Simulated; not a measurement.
Reactions of C₂H₇GeNSi (`C[SiH]([GeH3])C#N`).

Gas-phase electronic energies from the program, PBE0-D4/def2-TZVP geometries. CCSD(T)/CBS is the MP2 limit (def2-TZVPP, def2-QZVPP) plus CCSD(T) − MP2 in def2-TZVPP, frozen cores. This one scheme is used for every species. Functionals use def2-TZVPP. For Br, Ge, Se outer-core shells are correlated without core-valence functions, which leaves a few kJ/mol of doubt a bond. Scalar relativity is left out up to krypton. Each species was taken in one conformer, which may not be the lowest.

```tsv
reaction	B2PLYP (kJ/mol)	CCSD/CBS(def2) (kJ/mol)	ωB97M-V (kJ/mol)	r2SCAN-D4 (kJ/mol)	CCSD(T)/CBS(def2) (kJ/mol)
`C[SiH]([GeH3])C#N` + `CC(F)Br` → `F[CH]([GeH3])Br` + `C[SiH](C)C#N`	18	18	15	22	18
`C[SiH]([GeH3])C#N` + CH₃OH → `C[O][GeH3]` + `C[SiH2]C#N`	-12	-5	-7	-2	-4
`C[SiH]([GeH3])C#N` + `CC(C)F` → `C[SiH](F)[GeH3]` + `CC(C)C#N`	-141	-145	-138	-138	-143
`C[SiH]([GeH3])C#N` + `C=CN[SiH2]Cl` → `C=C[N]([GeH3])[SiH2]Cl` + `C[SiH2]C#N`	9	5	8	16	4
`C[SiH]([GeH3])C#N` + `CC#CS` → `CC#C[S][GeH3]` + `C[SiH2]C#N`	-37	-33	-34	-32	-33
`C[SiH]([GeH3])C#N` + `CC=N` → `C/C=[N]\[GeH3]` + `C[SiH2]C#N`	22	25	25	29	25
`C[SiH]([GeH3])C#N` + `c1ccncc1` → `N#Cc1ccccn1` + `C[SiH2][GeH3]`	54	61	58	50	59
`C[SiH]([GeH3])C#N` + `O=C[SeH]` → `O=C[Se][GeH3]` + `C[SiH2]C#N`	-53	-51	-52	-47	-51
`C[SiH]([GeH3])C#N` + `[SiH3][SiH2]S` → `[SiH3][SiH2][S][GeH3]` + `C[SiH2]C#N`	-36	-35	-36	-32	-36
```

Largest T1 diagnostic: 0.015, for `O=C[SeH]`.

Wall-clock times of runs on species here: PBE0-D4/def2-TZVP vibrational analysis (17 runs), 29 s to 5.5 min each. They ran on 2 to 4 threads of various AMD EPYC, Arm Neoverse and Intel Xeon processors (where recorded), plus one NVIDIA H100 GPU for one of the runs. Some shared hosts and GPUs; development build.
